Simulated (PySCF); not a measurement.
Shapes and spin states of GeF₂

Computed with r2SCAN in PySCF with Ge def2-TZVP, F def2-TZVP; no relativity; density-fitted integrals.

Relaxations began from a few typed shapes and spin states; open shells are unrestricted. The search is not exhaustive: other isomers or separated fragments can lie lower, and high-lying points may rest on an excited occupation.

Order these stationary points by electronic energy, lowest first, in kJ/mol from the lowest minimum.
A. triplet C2v: Ge–F 1.740 Å (×2); F–Ge–F 113.3°
B. singlet C2v: Ge–F 1.745 Å (×2); F–Ge–F 96.7°
C. singlet D∞h: Ge–F 1.832 Å (×2); F–Ge–F 180.0°

B (0.0), C (182.9), A (323.0).

Which of them are minima?

By energy in kJ/mol, 0.0: minimum; 182.9: saddle point, 2 imaginary modes; 323.0: minimum.

Counting electrons, germanium keeps 2 of its valence electrons outside its bonds, so the VSEPR class is AX2E1 and the expected shape is bent (C2v), as computed. The angle of 97° is close to 90°: the heavy centre bonds with nearly pure p orbitals and keeps its lone pair s-like.

Time and hardware: 3 timed runs behind this (inputs of 3 atoms) took 24 to 40 s of wall time each, on 2 to 4 threads of Arm Neoverse V1. The hosts were shared, so the times are rough.
